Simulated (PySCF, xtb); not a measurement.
B(F)(Cl)2(NH3) (BCl₂FH₃N), SMILES FB(Cl)Cl.N (of its parts, which are bonded in the computed structure), neutral, multiplicity 1.

Harmonic wavenumbers (cm⁻¹) from GFN2-xTB run with xtb at its own minimum, in rising order: 72, 187, 208, 272, 300, 333, 469, 556, 596, 761, 816, 1065, 1257, 1446, 1449, 3350, 3360, 3374.

Question: What does PBE-D3(BJ)/def2-SVP (PySCF) give at its own minimum? (Estimate from the structure and the level; the computed values follow.)

Answer: 131, 206, 226, 296, 338, 367, 504, 672, 717, 829, 947, 1172, 1263, 1538, 1550, 3351, 3473, 3492. Paired by order, the mean absolute difference is 66 cm⁻¹ and the zero-point energies are 28.4 and 30.1 kcal/mol.
